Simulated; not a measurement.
Neutral oganesson, configuration [Rn] 5f14 6d10 7s2 7p6 (a chosen configuration; the ground configuration is not known).

Calculated with a radial shooting solver on a logarithmic mesh with Libxc functionals: Dirac Kohn-Sham, relativistic LDA (MacDonald-Vosko exchange, VWN5 correlation), spin-unpolarised, spherical densities, finite nucleus; Fermi nuclear charge, rms radius 6.14 fm.

Energy parts (hartree):
total: -54623.9493
kinetic: 82822.9542
electron-nucleus: -155931.6740
Hartree: 19049.9828
exchange-correlation: -565.2123

Orbitals (lengths in bohr, moments of r in powers of bohr):
| orbital | occ. | eigenvalue (hartree) | <r^4> | small-component weight |
|---|---|---|---|---|
| 1s1/2 | 2 | -8063.119 | 4.503e-08 | 2.34e-01 |
| 2s1/2 | 2 | -1684.063 | 5.168e-06 | 5.87e-02 |
| 2p1/2 | 2 | -1650.106 | 2.568e-06 | 5.98e-02 |
| 2p3/2 | 4 | -1119.093 | 9.352e-06 | 4.31e-02 |
| 3s1/2 | 2 | -457.8758 | 0.0001890 | 2.07e-02 |
| 3p1/2 | 2 | -439.6310 | 0.0001484 | 2.09e-02 |
| 3p3/2 | 4 | -309.7456 | 0.0003751 | 1.59e-02 |
| 3d3/2 | 4 | -279.6834 | 0.0002221 | 1.59e-02 |
| 3d5/2 | 6 | -258.9541 | 0.0002774 | 1.49e-02 |
| 4s1/2 | 2 | -134.8283 | 0.003521 | 8.20e-03 |
| 4p1/2 | 2 | -125.4489 | 0.003313 | 8.18e-03 |
| 4p3/2 | 4 | -87.71850 | 0.007288 | 6.24e-03 |
| 4d3/2 | 4 | -72.83734 | 0.006735 | 6.02e-03 |
| 4d5/2 | 6 | -67.09198 | 0.008055 | 5.64e-03 |
| 4f5/2 | 6 | -47.53525 | 0.006283 | 5.29e-03 |
| 4f7/2 | 8 | -45.80699 | 0.006826 | 5.14e-03 |
| 5s1/2 | 2 | -37.27800 | 0.04874 | 3.23e-03 |
| 5p1/2 | 2 | -32.89084 | 0.05165 | 3.13e-03 |
| 5p3/2 | 4 | -21.60013 | 0.1111 | 2.33e-03 |
| 5d3/2 | 4 | -15.13799 | 0.1387 | 2.08e-03 |
| 5d5/2 | 6 | -13.59783 | 0.1665 | 1.93e-03 |
| 5f5/2 | 6 | -5.80128 | 0.2849 | 1.51e-03 |
| 5f7/2 | 8 | -5.44139 | 0.3126 | 1.45e-03 |
| 6s1/2 | 2 | -7.97484 | 0.7318 | 1.05e-03 |
| 6p1/2 | 2 | -6.24953 | 0.9045 | 9.59e-04 |
| 6p3/2 | 4 | -3.54920 | 2.203 | 6.42e-04 |
| 6d3/2 | 4 | -1.45204 | 4.955 | 4.48e-04 |
| 6d5/2 | 6 | -1.19603 | 6.466 | 3.97e-04 |
| 7s1/2 | 2 | -0.99210 | 19.81 | 2.24e-04 |
| 7p1/2 | 2 | -0.54104 | 38.29 | 1.64e-04 |
| 7p3/2 | 4 | -0.20979 | 167.5 | 7.70e-05 |

The highest occupied level is 7p3/2 at -5.709 eV. The electron density at the nucleus is 5.947e+07 e/bohr^3.

Cost: the calculation behind this needed 0.21 s (wall time) on one thread (processor not recorded).
